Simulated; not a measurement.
`F[C@H]1N[Si@@H]1[AlH2]` + `[NH2][AlH2]` → `[AlH2][NH][AlH2]` + `FC1N[SiH2]1`  (cleavage of the Al–Si bond)

Program: an electronic-structure code. Geometries: PBE0-D4/def2-TZVP. ΔE: electronic, gas phase. CBS: MP2 limit from def2 TZ/QZ plus the TZ coupled-cluster correction, frozen cores. This one scheme is used for every species. Functionals use def2-TZVPP.

`F[C@H]1N[Si@@H]1[AlH2]`:

Cartesian coordinates in Å:
```
F -1.231 1.966 -1.520
C -0.961 0.790 -0.863
N -0.133 -0.106 -1.573
Si 0.733 0.416 -0.140
Al 0.739 -0.974 1.855
H -1.885 0.419 -0.421
H -0.485 -1.013 -1.839
H 1.833 1.354 -0.482
H 1.785 -0.771 3.030
H -0.394 -2.082 1.953
```

`[NH2][AlH2]`:

Z-matrix (Å, degrees):
```
N
Al 1 1.766
H 1 1.007 2 124.9
H 1 1.007 2 124.9 3 180.0
H 2 1.583 1 117.9 3 -180.0
H 2 1.583 1 117.9 3 0.0
```

`[AlH2][NH][AlH2]`:

Cartesian coordinates in Å:
```
Al 0.788 0.852 -1.134
N 0.364 -0.485 -0.029
Al -0.973 -0.606 1.149
H -0.123 2.145 -1.108
H 2.046 0.690 -2.086
H 0.971 -1.295 -0.078
H -1.119 -1.928 2.011
H -1.956 0.628 1.275
```

`FC1N[SiH2]1`:

Z-matrix (Å, degrees):
```
C
N 1 1.422
Si 1 1.850 2 61.2
F 1 1.380 2 114.9 3 116.1
H 1 1.091 2 118.4 3 -114.4
H 2 1.006 1 124.7 3 143.5
H 3 1.478 1 123.7 2 97.3
H 3 1.483 1 120.1 2 -105.1
```

| species | PBE energy (Eh) |
| --- | --- |
| `F[C@H]1N[Si@@H]1[AlH2]` | -727.17837 |
| `[NH2][AlH2]` | -299.42592 |
| `[AlH2][NH][AlH2]` | -542.33973 |
| `FC1N[SiH2]1` | -484.28985 |

Task: Work out ΔE.

Result: ΔE = (-542.33973) + (-484.28985) − (-727.17837) − (-299.42592) = -0.02529 Eh = -66.4 kJ/mol. CCSD(T)/CBS gives -89.2 kJ/mol.

Largest T1 diagnostic among the species: 0.015.

At CCSD(T), def2-SVP lies −7.4 kJ/mol from the extrapolated value and def2-TZVPP −0.9 kJ/mol. From PBE to PBE0 (25 % exact exchange), in def2-TZVPP and without D4, ΔE moves by −8.2 kJ/mol. Leaving LDA and LC-ωPBE aside and taking each functional with its dispersion term where it has one, the values, not all of them listed here, spread over 29.9 kJ/mol, from BHLYP-D4 to PBE-D4. LDA lies −5.6 kJ/mol from PBE without D4.

Wall-clock times of runs on species here (6 to 10 atoms): CCSD(T)/def2-SVP single point (4 runs), 0.87 to 4.6 s each; PBE-D4/def2-TZVPP single point (4 runs), 1.7 to 3.7 s each; BHLYP-D4/def2-TZVPP single point (4 runs), 2 to 3.7 s each; PBE0-D4/def2-TZVPP single point (4 runs), 1.5 to 3.7 s each; CCSD(T)/def2-TZVPP single point (4 runs), 8 s to 2.6 min each; PBE0-D4/def2-TZVP vibrational analysis (4 runs), 46 s to 2.8 min each. They ran on 2 to 4 threads of Arm Neoverse V1 or Intel Xeon at 2.8 GHz (where recorded). Some hosts were shared, so the times are rough. The program was a development build.
